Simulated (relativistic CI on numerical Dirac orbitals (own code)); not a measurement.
**Judd-Ofelt analysis for No5+**

Calculated at this level of theory: Dirac-Coulomb-Breit CI, separate exchange-only KLI orbitals for each configuration, model QED (radiative potential, 1s self-energy scaled to tabulated hydrogen-like ionisation energies), valence Slater integrals scaled by 0.85 (own radial code, finite nucleus).

Configuration 5f11 alone, in intermediate coupling. Take Ω₂ = 2.05, Ω₄ = 4.79, Ω₆ = 3.91 (10⁻²⁰ cm²) and refractive index n = 1.45 as given. A_ED = 64π⁴e²ν³ n(n² + 2)²/[27h(2J + 1)] Σ Ω_λ |U^λ|², in Gaussian units with ν in cm⁻¹, and A_MD is n³ times the free-ion magnetic-dipole rate; a dash marks a rate that is forbidden or under 2 % of the level's free-ion decay.

Emitting level 2H°_9/2 at 25798 cm⁻¹ (radiative decay alone: multiphonon quenching in a host is left out, and the level can lie too high or too low):

```
      To  ν (cm⁻¹)  U² squared  U⁴ squared  U⁶ squared  Free-ion A(M1) (s⁻¹)
4I°_15/2     25798      0.0000      0.2179      0.3608                     -
 2G°_9/2     15261      0.0893      0.0027      0.4031                  64.6
2H°_11/2     12648      0.1028      0.0322      0.3337                  27.4
 2P°_3/2      9084      0.0000      0.1050      0.1153                     -
4I°_13/2      8890      0.0399      0.0605      0.0010                     -
```

Problem. Give the rates, branching ratios and the radiative lifetime.

Solution. The rates are:

```tsv
To	λ (nm)	A_ED (s⁻¹)	A_MD (s⁻¹)	β (%)
4I°_15/2	388	8270	0	77.7
2G°_9/2	655	1240	197	13.5
2H°_11/2	791	663	83.6	7.0
2P°_3/2	1101	140	0	1.3
4I°_13/2	1125	51.8	0	0.5
```

τ_rad = 9.40e-05 s. Computed level positions enter as ν³, so measured ones would change the rates. For the strongest line (388 nm) and an assumed effective width Δλ = 4.5 nm (300 cm⁻¹), the Füchtbauer-Ladenburg formula σ = λ⁴A/(8πcn²Δλ) gives a peak emission cross-section of 2.6 × 10⁻²⁰ cm².

Timing: the run behind this took 0.28 s on one thread (processor not recorded).
